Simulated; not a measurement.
Results of a calculation; reference values are marked as such.
Ra II, 87 electrons, occupied as [Rn] 7p1 (not the ground configuration).

Code: a radial shooting solver on a logarithmic mesh with Libxc functionals. Model: scalar-relativistic Kohn-Sham, PBE, spin-unpolarised, spherical densities, point nucleus.

Energy parts (Ry):
| part | energy |
|---|---|
| total | -49947.9971 |
| kinetic | 57793.9421 |
| electron-nucleus | -125628.7440 |
| Hartree | 18758.9677 |
| exchange-correlation | -872.1628 |

Orbitals (lengths in bohr, moments of r in powers of bohr; r(max) is where P^2 peaks):
orbital  occ.  eigenvalue (Ry)    r(max)      <r^2>
1s          2        -7662.324  0.008771  0.0002957
2s          2        -1408.566   0.05161   0.004446
2p          6        -1186.292   0.04364   0.003896
3s          2        -349.7919    0.1458    0.02850
3p          6        -287.3804    0.1476    0.03012
3d         10        -229.6693    0.1204    0.02502
4s          2        -86.21304    0.3258     0.1333
4p          6        -65.80271    0.3463     0.1543
4d         10        -44.05441    0.3502     0.1700
4f         14        -20.54921    0.3080     0.1772
5s          2        -18.33971    0.6885     0.5979
5p          6        -12.25097    0.7652     0.7651
5d         10         -5.60421    0.8810      1.129
6s          2         -3.08397     1.517      3.119
6p          6         -1.72293     1.830      4.822
7p          1         -0.39419     5.145      35.19

The highest occupied level is 7p at -5.363 eV. Summed over all electrons, <r^2> = 93.33 bohr^2, which gives a Langevin (diamagnetic) susceptibility term of -73.9 x 10^-6 cm^3/mol.

Time and hardware: the run behind this needed 0.27 s on one thread (processor not recorded).
